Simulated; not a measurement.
Geometry (Å), basis def2-TZVPD:
```xyz
2

Ag     0.00000     0.00000    -1.43375
I      0.00000     0.00000     1.27144
```

Output of a run of the program:

```
WARN dft: RAYON_NUM_THREADS=1 ignored (pool sized by the plan → 1); use --threads N
Functional definition: CAM-B3LYP
integrals: 0.04 GiB planned
801 factors; their error is unknown
integrals: 0.07 GiB planned
195 factors; integrals over basis functions are off by at most 1.5e-4 eV
mean field: 0.50 GiB planned
mean field evaluation 1: about -12083.9072 eV, gradient 5.1e1 eV
mean field evaluation 2: about -12051.8076 eV, gradient 1.1e2 eV
mean field evaluation 4: about -12092.1377 eV, gradient 3.2e0 eV
mean field evaluation 8: about -12092.1777 eV, gradient 9.8e-2 eV
mean field evaluation 16: about -12092.3793 eV, gradient 1.8e-4 eV
mean field -12092.37927434 eV, -444.3867418230 hartree, gradient 1.7e-5 eV, S^2 0.753286; 1 other end points of the search recorded, 0 dependent functions left out
the calculation of the forces begins
reference -12092.37936429 eV, -444.3867451286 hartree; 22, 21 occupied and 77, 78 virtual orbitals, 801 factors
Total energy: -12092.37936429 eV, -444.3867451286 hartree
Atom 0 at    -0.000000    -0.000000    -1.433751 Å, force    -0.000000    -0.000000     0.060913 eV/Å
Atom 1 at     0.000000     0.000000     1.271440 Å, force     0.000000     0.000000    -0.060913 eV/Å
Dipole moment:     0.000000     0.000000    -0.571699 e Å
```

Write an input that produces this run.

Several could match; the one computed here: 
Input:
```yaml
crystal:
  periodic: [false, false, false]
  atoms:
    - {symbol: Ag, position_ang: [-0.00000000, -0.00000000, -1.43375140]}
    - {symbol: I, position_ang: [0.00000000, 0.00000000, 1.27143992]}
basis:
  gaussian:
    orbitals: def2-TZVPD
hamiltonian:
  xc: {name: CAM-B3LYP}
total_charge: 1
magnetization: {spin_polarized: true, initial_magnetization: 1}
output: {forces: true}
```
